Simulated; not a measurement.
Input (RI-MP2/def2-QZVPPD):
A basis named .json is the Basis Set Exchange file of that set.

Input:
```yaml
crystal:
  periodic: [false, false, false]
  atoms:
    - {symbol: Te, position_ang: [-0.06610648, 0.11224322, 0.29641934]}
    - {symbol: F, position_ang: [-1.18677056, -1.05984151, -0.54447816]}
    - {symbol: F, position_ang: [0.10753390, 1.24286059, -1.12777608]}
    - {symbol: F, position_ang: [1.46118522, -0.83153545, -0.04039083]}
basis:
  gaussian:
    orbitals: def2-QZVPPD.json
    fitting: {mean_field: def2-universal-jkfit, correlation: def2-QZVPPD-RIFIT.json}
total_charge: 2
magnetization: {spin_polarized: true, initial_magnetization: 1}
correlation: {method: mp2, electrons: outside_noble_gas}
```

End of the output:

```
integrals: 0.42 GiB planned
449 factors; integrals over basis functions are off by at most 1.4e0 eV
mean field: 0.92 GiB planned
mean field evaluation 1: about -15340.2755 eV, gradient 7.5e1 eV
mean field evaluation 2: about -15341.9723 eV, gradient 7.6e1 eV
mean field evaluation 4: about -15358.2706 eV, gradient 2.3e0 eV
mean field evaluation 8: about -15358.3903 eV, gradient 2.1e-1 eV
mean field evaluation 16: about -15358.4012 eV, gradient 6.9e-3 eV
mean field evaluation 32: about -15350.0631 eV, gradient 8.7e0 eV
mean field evaluation 64: about -15358.3967 eV, gradient 1.0e0 eV
mean field evaluation 96: about -15358.4008 eV, gradient 2.4e-1 eV
mean field -15358.40120475 eV, -564.4108339764 hartree, gradient 1.8e-6 eV, S^2 0.804349; 9 other end points of the search recorded, 0 dependent functions left out
12 core orbitals not correlated
763 factors; their error is unknown
reference -15358.40120475 eV, -564.4108339764 hartree; 13, 12 occupied and 264, 265 virtual orbitals, 763 factors
second order -25.06794809 eV of doubles, -0.00000000 eV of singles
Total energy: -15383.46915284 eV, -565.3320640771 hartree
```

This state (charge 2, doublet) is run at the relaxed geometry of the species with charge 1 and multiplicity 1.
